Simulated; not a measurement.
Relaxation of WCp(SnMe3)(CO)3 (C₁₁H₁₄O₃SnW) with RKS PBE-D4/def2-SVP.

```sh
$ dft run in.yaml --threads 2 --pin off --events-out ev --progress --plain --max-ram 31744MiB --backend cuda --devices 0, --max-vram 18GiB
```

```yaml
crystal:
  periodic: [false, false, false]
  atoms:
    - {symbol: W, position_ang: [-1.322320, -0.017150, 0.352750]}
    - {symbol: C, position_ang: [0.090140, 0.061830, 2.190530]}
    - {symbol: C, position_ang: [-0.667130, -1.133760, 2.259430]}
    - {symbol: C, position_ang: [-2.026210, -0.779250, 2.404480]}
    - {symbol: C, position_ang: [-2.109520, 0.644890, 2.411740]}
    - {symbol: C, position_ang: [-0.801160, 1.158430, 2.273340]}
    - {symbol: H, position_ang: [1.167470, 0.124600, 2.265300]}
    - {symbol: H, position_ang: [-0.255750, -2.131380, 2.351000]}
    - {symbol: H, position_ang: [-2.841720, -1.458700, 2.623110]}
    - {symbol: H, position_ang: [-2.999090, 1.222080, 2.635530]}
    - {symbol: H, position_ang: [-0.510890, 2.197130, 2.373260]}
    - {symbol: Sn, position_ang: [1.095070, 0.018380, -0.906020]}
    - {symbol: C, position_ang: [1.095110, 0.012440, -3.100280]}
    - {symbol: C, position_ang: [2.309300, 1.789080, -0.380930]}
    - {symbol: C, position_ang: [2.332770, -1.730780, -0.362340]}
    - {symbol: H, position_ang: [2.114130, 0.014070, -3.466100]}
    - {symbol: H, position_ang: [0.592810, 0.890550, -3.490110]}
    - {symbol: H, position_ang: [0.595120, -0.867290, -3.489380]}
    - {symbol: H, position_ang: [1.794730, 2.698980, -0.672370]}
    - {symbol: H, position_ang: [2.534920, 1.844940, 0.678980]}
    - {symbol: H, position_ang: [3.246600, 1.743780, -0.922070]}
    - {symbol: H, position_ang: [2.536920, -1.783490, 0.702310]}
    - {symbol: H, position_ang: [1.840710, -2.649600, -0.664970]}
    - {symbol: H, position_ang: [3.280250, -1.668520, -0.883700]}
    - {symbol: C, position_ang: [-1.493990, 1.487580, -0.913600]}
    - {symbol: O, position_ang: [-1.660440, 2.364190, -1.642180]}
    - {symbol: C, position_ang: [-2.985760, -0.045130, -0.699630]}
    - {symbol: O, position_ang: [-3.915610, -0.062620, -1.387610]}
    - {symbol: C, position_ang: [-1.448230, -1.529600, -0.908880]}
    - {symbol: O, position_ang: [-1.588240, -2.415680, -1.631580]}
basis:
  gaussian: {orbitals: def2-SVP}
hamiltonian: {xc: pbe, dispersion: d4}
scf: {lower_state_search: "off"}
output: {orbitals: {seedname: orbitals}}
relax: {f_tol: 0.03, max_steps: 70}
```

Hardware: 2 threads of AMD EPYC 7R13 on a shared host and a share (18 GiB) of an NVIDIA H100 80GB HBM3. Wall time 36 s.

Positions (Å) and forces (eV/Å) at steps 1, 2, 3, 4, 5, 6, 7, 8 of 8:

```xyz
30
step=1 energy=-25403.7426 eV
W    -1.322   -0.017    0.353   -1.987   -0.020   -1.185
C     0.090    0.062    2.191    0.712    0.028    0.563
C    -0.667   -1.134    2.259    0.371   -0.519    0.680
C    -2.026   -0.779    2.404   -0.460   -0.105    0.491
C    -2.110    0.645    2.412   -0.417    0.058    0.468
C    -0.801    1.158    2.273    0.267    0.538    0.703
H     1.167    0.125    2.265    0.565    0.036   -0.266
H    -0.256   -2.131    2.351    0.179   -0.478   -0.224
H    -2.842   -1.459    2.623   -0.389   -0.328   -0.176
H    -2.999    1.222    2.636   -0.426    0.285   -0.180
H    -0.511    2.197    2.373    0.119    0.493   -0.218
Sn    1.095    0.018   -0.906    1.214   -0.002   -0.667
C     1.095    0.012   -3.100   -0.163    0.004    0.808
C     2.309    1.789   -0.381   -0.584   -0.622   -0.114
C     2.333   -1.731   -0.362   -0.587    0.613   -0.116
H     2.114    0.014   -3.466    0.865    0.001   -0.194
H     0.593    0.891   -3.490   -0.407    0.679   -0.214
H     0.595   -0.867   -3.489   -0.404   -0.682   -0.207
H     1.795    2.699   -0.672   -0.432    0.621   -0.214
H     2.535    1.845    0.679    0.094   -0.031    0.789
H     3.247    1.744   -0.922    0.731   -0.115   -0.472
H     2.537   -1.783    0.702    0.078    0.031    0.785
H     1.841   -2.650   -0.665   -0.419   -0.621   -0.222
H     3.280   -1.669   -0.884    0.740    0.131   -0.455
C    -1.494    1.488   -0.914    1.321   -0.854    1.006
O    -1.660    2.364   -1.642   -0.369    1.631   -1.278
C    -2.986   -0.045   -0.700    0.074   -0.005    1.212
O    -3.916   -0.063   -1.388   -1.268   -0.018   -0.844
C    -1.448   -1.530   -0.909    1.303    0.897    1.019
O    -1.588   -2.416   -1.632   -0.320   -1.645   -1.279
30
step=2 energy=-25404.3524 eV
W    -1.437   -0.018    0.381    0.975    0.020   -1.011
C     0.071    0.061    2.271    0.592    0.018    0.029
C    -0.694   -1.142    2.359    0.159   -0.480   -0.135
C    -2.066   -0.784    2.503   -0.473   -0.317    0.064
C    -2.149    0.649    2.510   -0.499    0.261    0.062
C    -0.827    1.165    2.378    0.087    0.499   -0.152
H     1.170    0.125    2.184   -0.288   -0.014    0.043
H    -0.285   -2.164    2.307   -0.095    0.169    0.031
H    -2.914   -1.482    2.588    0.140    0.100    0.065
H    -3.072    1.244    2.599    0.158   -0.085    0.071
H    -0.541    2.229    2.337   -0.069   -0.171    0.035
Sn    1.252    0.018   -1.016   -0.951    0.003    0.455
C     1.114    0.013   -3.175   -0.029   -0.011    0.105
C     2.344    1.807   -0.402   -0.107   -0.143    0.010
C     2.370   -1.747   -0.381   -0.111    0.132    0.000
H     2.145    0.014   -3.562    0.198   -0.001   -0.191
H     0.584    0.909   -3.535   -0.071    0.135   -0.018
H     0.588   -0.888   -3.529   -0.066   -0.132   -0.023
H     1.793    2.717   -0.688   -0.104    0.100   -0.062
H     2.526    1.822    0.687    0.019   -0.026    0.107
H     3.310    1.787   -0.930    0.228    0.067   -0.070
H     2.531   -1.760    0.711    0.011    0.034    0.107
H     1.840   -2.666   -0.679   -0.094   -0.104   -0.061
H     3.347   -1.709   -0.890    0.229   -0.062   -0.066
C    -1.433    1.510   -0.901    0.338   -0.190    0.220
O    -1.538    2.413   -1.641    0.110    0.144   -0.039
C    -3.117   -0.048   -0.638   -0.508   -0.008    0.261
O    -4.065   -0.065   -1.323   -0.229   -0.003   -0.024
C    -1.386   -1.550   -0.896    0.334    0.204    0.229
O    -1.462   -2.459   -1.631    0.115   -0.139   -0.041
30
step=3 energy=-25404.5509 eV
W    -1.362   -0.017    0.325   -0.158   -0.004    0.318
C     0.091    0.060    2.265    0.101   -0.001   -0.139
C    -0.681   -1.148    2.328    0.038   -0.119   -0.047
C    -2.062   -0.787    2.457   -0.074   -0.110   -0.063
C    -2.144    0.652    2.463   -0.082    0.100   -0.055
C    -0.814    1.170    2.344    0.023    0.127   -0.053
H     1.190    0.124    2.194   -0.205   -0.010    0.046
H    -0.275   -2.171    2.285   -0.073    0.144    0.036
H    -2.908   -1.484    2.555    0.126    0.092   -0.010
H    -3.065    1.246    2.566    0.141   -0.078   -0.010
H    -0.530    2.234    2.313   -0.053   -0.150    0.034
Sn    1.130    0.017   -0.980    0.634    0.006   -0.308
C     1.067    0.011   -3.152   -0.047    0.000    0.017
C     2.282    1.785   -0.392   -0.061    0.020    0.043
C     2.308   -1.726   -0.372   -0.058   -0.021    0.047
H     2.100    0.013   -3.554   -0.032    0.000    0.021
H     0.533    0.912   -3.508   -0.003   -0.014   -0.032
H     0.538   -0.895   -3.505   -0.001    0.014   -0.028
H     1.727    2.699   -0.678    0.013    0.022    0.016
H     2.460    1.796    0.702    0.001    0.023   -0.021
H     3.261    1.778   -0.913   -0.046   -0.028    0.006
H     2.463   -1.731    0.725    0.004   -0.024   -0.019
H     1.777   -2.651   -0.669    0.013   -0.019    0.016
H     3.297   -1.700   -0.874   -0.046    0.028    0.006
C    -1.286    1.530   -0.929   -0.218    0.108   -0.135
O    -1.350    2.457   -1.649    0.220   -0.206    0.254
C    -3.119   -0.047   -0.584   -0.586   -0.010   -0.603
O    -4.117   -0.065   -1.205    0.432    0.008    0.543
C    -1.238   -1.564   -0.922   -0.218   -0.114   -0.137
O    -1.274   -2.496   -1.638    0.214    0.216    0.255
30
step=4 energy=-25404.6181 eV
W    -1.368   -0.017    0.323    0.038   -0.004    0.160
C     0.075    0.058    2.257    0.017   -0.005   -0.020
C    -0.699   -1.151    2.322    0.019   -0.019   -0.030
C    -2.079   -0.788    2.443   -0.013   -0.032   -0.019
C    -2.159    0.652    2.451   -0.013    0.033   -0.022
C    -0.829    1.170    2.337    0.016    0.025   -0.021
H     1.171    0.120    2.206   -0.093   -0.004    0.002
H    -0.295   -2.172    2.294   -0.040    0.067    0.001
H    -2.924   -1.483    2.544    0.055    0.040   -0.013
H    -3.077    1.247    2.557    0.061   -0.033   -0.015
H    -0.544    2.231    2.321   -0.030   -0.071    0.000
Sn    1.173    0.018   -1.018    0.117    0.005   -0.011
C     1.064    0.010   -3.188    0.003   -0.002   -0.013
C     2.274    1.804   -0.395    0.026   -0.006   -0.005
C     2.302   -1.743   -0.374    0.029    0.006   -0.004
H     2.093    0.015   -3.600   -0.037    0.000   -0.009
H     0.524    0.909   -3.543    0.013   -0.018    0.019
H     0.534   -0.897   -3.537    0.014    0.018    0.017
H     1.718    2.718   -0.683   -0.005   -0.041   -0.006
H     2.444    1.814    0.700   -0.011   -0.016   -0.038
H     3.257    1.801   -0.910   -0.019    0.030    0.027
H     2.449   -1.746    0.725   -0.010    0.017   -0.038
H     1.770   -2.669   -0.670   -0.005    0.042   -0.006
H     3.295   -1.721   -0.868   -0.018   -0.029    0.028
C    -1.242    1.536   -0.912   -0.165    0.153   -0.180
O    -1.242    2.483   -1.610    0.130   -0.208    0.225
C    -3.147   -0.047   -0.550   -0.370   -0.005   -0.466
O    -4.175   -0.065   -1.116    0.330    0.006    0.394
C    -1.196   -1.568   -0.906   -0.163   -0.153   -0.179
O    -1.167   -2.518   -1.600    0.124    0.208    0.221
30
step=5 energy=-25404.6404 eV
W    -1.377   -0.017    0.316    0.143    0.004   -0.019
C     0.061    0.054    2.241   -0.027    0.000    0.023
C    -0.714   -1.153    2.305   -0.006    0.026   -0.015
C    -2.092   -0.788    2.425    0.007    0.024   -0.004
C    -2.170    0.653    2.432    0.009   -0.022    0.000
C    -0.840    1.167    2.322    0.005   -0.028   -0.015
H     1.154    0.114    2.192    0.027    0.002    0.001
H    -0.314   -2.173    2.277    0.003   -0.019   -0.001
H    -2.936   -1.480    2.520   -0.018   -0.016    0.008
H    -3.084    1.249    2.532   -0.020    0.014    0.009
H    -0.554    2.225    2.307    0.002    0.019   -0.003
Sn    1.210    0.018   -1.032    0.045   -0.001    0.002
C     1.063    0.008   -3.198   -0.035    0.002   -0.030
C     2.285    1.815   -0.401   -0.035    0.068    0.001
C     2.317   -1.750   -0.377   -0.031   -0.064    0.006
H     2.075    0.017   -3.653   -0.036    0.000    0.045
H     0.505    0.905   -3.532    0.014   -0.020    0.001
H     0.523   -0.901   -3.526    0.013    0.017    0.001
H     1.683    2.702   -0.685    0.051   -0.020    0.023
H     2.435    1.814    0.696    0.005    0.011   -0.017
H     3.276    1.872   -0.900   -0.089   -0.044    0.015
H     2.445   -1.740    0.723    0.007   -0.012   -0.018
H     1.741   -2.652   -0.667    0.048    0.018    0.023
H     3.318   -1.787   -0.856   -0.087    0.043    0.013
C    -1.214    1.543   -0.901    0.004    0.365   -0.281
O    -1.141    2.513   -1.566   -0.009   -0.354    0.269
C    -3.176   -0.047   -0.526   -0.357   -0.004   -0.271
O    -4.241   -0.065   -1.016    0.371    0.006    0.249
C    -1.170   -1.574   -0.896    0.014   -0.353   -0.273
O    -1.070   -2.544   -1.558   -0.019    0.339    0.258
30
step=6 energy=-25404.6470 eV
W    -1.362   -0.017    0.302   -0.108    0.000    0.045
C     0.068    0.052    2.231   -0.033   -0.003    0.003
C    -0.709   -1.154    2.290   -0.004    0.030    0.013
C    -2.088   -0.787    2.407    0.017    0.034    0.003
C    -2.163    0.653    2.415    0.020   -0.031    0.005
C    -0.832    1.166    2.308    0.004   -0.033    0.011
H     1.160    0.111    2.187    0.051    0.002   -0.002
H    -0.311   -2.174    2.264    0.014   -0.039   -0.002
H    -2.932   -1.478    2.501   -0.032   -0.026    0.002
H    -3.076    1.251    2.515   -0.035    0.023    0.003
H    -0.546    2.223    2.294    0.011    0.040   -0.002
Sn    1.209    0.018   -1.023   -0.060    0.000   -0.008
C     1.046    0.007   -3.189    0.051    0.001   -0.005
C     2.266    1.824   -0.390    0.051    0.002   -0.038
C     2.301   -1.758   -0.365    0.054    0.002   -0.034
H     2.060    0.017   -3.636   -0.022    0.000   -0.016
H     0.489    0.902   -3.526    0.007    0.000    0.018
H     0.510   -0.903   -3.520    0.006   -0.002    0.017
H     1.676    2.719   -0.671    0.007   -0.046   -0.007
H     2.430    1.826    0.705    0.003   -0.011   -0.002
H     3.249    1.861   -0.902   -0.031    0.023    0.031
H     2.445   -1.750    0.733    0.003    0.012   -0.004
H     1.738   -2.668   -0.650    0.006    0.043   -0.007
H     3.294   -1.773   -0.858   -0.030   -0.023    0.031
C    -1.198    1.549   -0.906    0.049    0.202   -0.153
O    -1.111    2.527   -1.555   -0.036   -0.183    0.130
C    -3.169   -0.046   -0.528   -0.206   -0.002   -0.127
O    -4.247   -0.063   -0.984    0.228    0.004    0.121
C    -1.155   -1.579   -0.902    0.054   -0.191   -0.146
O    -1.042   -2.556   -1.549   -0.039    0.171    0.121
30
step=7 energy=-25404.6465 eV rejected
W    -1.365   -0.017    0.298   -0.084   -0.004    0.097
C     0.065    0.048    2.228    0.002   -0.001    0.002
C    -0.715   -1.155    2.286    0.013    0.014    0.007
C    -2.092   -0.785    2.400   -0.008    0.024    0.011
C    -2.164    0.655    2.408   -0.005   -0.024    0.013
C    -0.832    1.164    2.303    0.015   -0.016    0.007
H     1.158    0.104    2.183    0.024    0.000    0.000
H    -0.319   -2.177    2.260    0.009   -0.026   -0.003
H    -2.939   -1.474    2.493   -0.023   -0.019    0.002
H    -3.076    1.255    2.506   -0.025    0.018    0.004
H    -0.542    2.221    2.290    0.006    0.026   -0.003
Sn    1.199    0.019   -1.038    0.021   -0.002    0.150
C     1.062    0.004   -3.198    0.046    0.001   -0.032
C     2.266    1.819   -0.394    0.019   -0.013   -0.047
C     2.304   -1.749   -0.368    0.026    0.012   -0.048
H     2.080    0.015   -3.633   -0.016   -0.002   -0.021
H     0.507    0.897   -3.540   -0.014    0.021   -0.017
H     0.530   -0.908   -3.528   -0.011   -0.019   -0.016
H     1.675    2.718   -0.653   -0.003   -0.031   -0.012
H     2.445    1.806    0.699    0.000   -0.018    0.003
H     3.243    1.864   -0.917   -0.015    0.016    0.021
H     2.458   -1.729    0.729   -0.002    0.019   -0.001
H     1.745   -2.665   -0.639   -0.003    0.034   -0.008
H     3.294   -1.767   -0.868   -0.020   -0.014    0.023
C    -1.207    1.567   -0.889    0.013    0.080   -0.120
O    -1.132    2.557   -1.518    0.000   -0.089    0.058
C    -3.173   -0.046   -0.525   -0.143   -0.001   -0.089
O    -4.257   -0.063   -0.967    0.163    0.002    0.077
C    -1.161   -1.594   -0.889    0.026   -0.099   -0.129
O    -1.056   -2.582   -1.518   -0.012    0.109    0.071
30
step=8 energy=-25404.6496 eV
W    -1.368   -0.017    0.303    0.010    0.000    0.007
C     0.065    0.049    2.232   -0.009   -0.002    0.002
C    -0.714   -1.155    2.292   -0.001    0.005    0.004
C    -2.092   -0.786    2.409    0.001    0.006    0.004
C    -2.165    0.654    2.417    0.002   -0.004    0.001
C    -0.833    1.164    2.309    0.002   -0.006    0.006
H     1.159    0.106    2.188    0.010    0.000   -0.003
H    -0.317   -2.177    2.266    0.002   -0.010   -0.002
H    -2.938   -1.476    2.504   -0.007   -0.007    0.000
H    -3.077    1.253    2.519   -0.008    0.007    0.000
H    -0.544    2.222    2.296    0.001    0.009   -0.002
Sn    1.204    0.019   -1.027    0.017    0.000    0.025
C     1.057    0.006   -3.193    0.005   -0.001   -0.006
C     2.270    1.819   -0.394    0.000   -0.001   -0.011
C     2.307   -1.750   -0.367    0.003    0.002   -0.010
H     2.070    0.016   -3.640    0.000    0.000    0.000
H     0.499    0.900   -3.530   -0.003    0.005   -0.002
H     0.522   -0.905   -3.521   -0.003   -0.005   -0.003
H     1.675    2.712   -0.667    0.002   -0.007   -0.002
H     2.439    1.815    0.700    0.000   -0.004    0.000
H     3.250    1.864   -0.909   -0.007    0.003    0.005
H     2.454   -1.736    0.730    0.000    0.005   -0.001
H     1.741   -2.659   -0.647    0.002    0.007   -0.001
H     3.298   -1.772   -0.863   -0.008   -0.002    0.006
C    -1.204    1.551   -0.904   -0.003    0.022   -0.010
O    -1.124    2.530   -1.548   -0.001   -0.013    0.005
C    -3.172   -0.045   -0.528   -0.026    0.000   -0.027
O    -4.250   -0.063   -0.980    0.018    0.000    0.021
C    -1.160   -1.581   -0.902    0.000   -0.024   -0.012
O    -1.053   -2.558   -1.545   -0.002    0.015    0.007
```

In the def2 sets Sn, W take a core potential; there is no spin–orbit coupling.
